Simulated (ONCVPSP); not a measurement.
# Plane-wave convergence, ONCV potential for thorium (Th)

```json
{
 "Element": "thorium",
 "Generator": "ONCVPSP 4.0.1",
 "Type": "optimised norm-conserving Vanderbilt (ONCV)",
 "Functional": "PBEsol",
 "Relativity": "fully relativistic",
 "Frozen core": "[Xe] 4f14 5d10",
 "Valence charge": "12",
 "Reference configuration": "6s2 6p6 6d2 7s1.5 (charge +0.5)",
 "Partial waves": "6s+7s: rc 2.95 bohr, ncon 4, nbas 7, qcut 3.2 1/bohr, 3 projectors, debl 0.3 Ha; 6p: rc 2.20 bohr, ncon 3, nbas 8, qcut 3.4 1/bohr, 1 projector; 6d: rc 3.00 bohr, ncon 4, nbas 7, qcut 3.4 1/bohr, 2 projectors, debl 0.8 Ha; f scattering state at 0.17 Ha: rc 3.15 bohr, ncon 5, nbas 8, qcut 3.5 1/bohr, 2 projectors, debl 2.9 Ha",
 "Local potential": "polynomial inside 1.75 bohr (lpopt 5, dvloc0 1 Ha)",
 "Core correction": "Teter function, fcfact 4.75, rcfact 1.15"
}
```

Open shells are filled in proportion to 2j + 1.

In the f channel the program set the typed energies aside and used -0.231, 2.669 Ha (j = l + 1/2; the other j can differ).

Question: For each optimised wave give the share of its norm inside rc, the residual kinetic energy above qcut (Ha) and the cutoffs (Ha) for errors of 10, 1, 0.1 and 0.01 mHa per electron.

Answer:

```csv
wave,norm inside rc,residual KE,10 mHa,1 mHa,0.1 mHa,0.01 mHa
6s,0.991,3.8e-05,2.1,2.9,4.0,12.9
7s,0.215,4.6e-04,1.9,3.1,13.2,19.5
s projector 3,0.104,3.3e-04,1.8,3.0,7.2,16.6
6p j=3/2,0.694,1.9e-03,2.9,11.4,48.1,97.6
6p j=1/2,0.819,4.1e-04,3.8,5.3,37.4,72.3
6d j=5/2,0.541,1.6e-05,3.1,4.2,5.1,6.0
d projector 2 j=5/2,0.119,4.6e-05,3.3,4.5,5.5,9.7
6d j=3/2,0.589,5.2e-05,3.3,4.5,5.5,8.4
d projector 2 j=3/2,0.116,1.0e-04,3.5,4.7,5.8,9.6
f projector 1 j=7/2,0.950,2.1e-01,22.3,26.1,29.7,35.7
f projector 2 j=7/2,0.171,8.9e-01,28.3,33.2,36.5,43.1
f projector 1 j=5/2,0.957,2.2e-01,22.5,26.2,29.9,35.9
f projector 2 j=5/2,0.173,9.1e-01,28.3,33.2,36.6,43.2
```

The occupied waves need 11 Ha and 48 Ha for 1 and 0.1 mHa. The cutoffs count occupied waves only; projector 2 of the f channel, the hardest unoccupied one, needs 33 Ha at the loose tolerance. Note: no bound ghost flagged; GHOST(+) flagged for s at 85.3 eV.

Run time: the ONCVPSP run behind this took 11 s (wall time) on one thread (processor not recorded).
